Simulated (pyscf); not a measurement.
A first-order saddle from PySCF, ωB97X-D3(BJ)/def2-SVP:

```xyz
8

O      0.4870     0.2615     0.7917
Ta    -0.5744     0.0881    -0.6661
O      0.8763    -0.7151    -1.3961
O     -1.0638     1.7355    -1.4879
O     -2.0755    -1.0587    -0.4198
H      1.1562    -0.3463    -0.1641
H     -0.7667     2.5881    -1.8106
H     -2.3918    -1.9027    -0.0925
```

Surface: singlet, charge 0. Lowest wavenumbers (cm⁻¹): 1943i, 156, 164, 191, 208.

Q: What reaction is this the transition state of?

A: O=Ta(OH)(OH)–OH (SMILES [O]=[Ta]([OH])([OH])[OH]) ⇌ O=Ta(OH)(OH)–OH (SMILES [O]=[Ta]([OH])([OH])[OH]), a hydrogen shift read from left to right: H–O broken and H–O formed. At ωB97M-D3(BJ)/def2-TZVP it lies +200.7 kJ/mol from the left side and +200.7 kJ/mol from the right (each side as separated species at their lowest minima found). The hydrogen passes directly between two oxygens on the same Ta, and this tight four-membered ring also brings it close to Ta at the saddle. This is the saddle that the search found; another between the same sides may lie lower. Elements past Kr carry the def2 core potentials, without spin-orbit coupling.
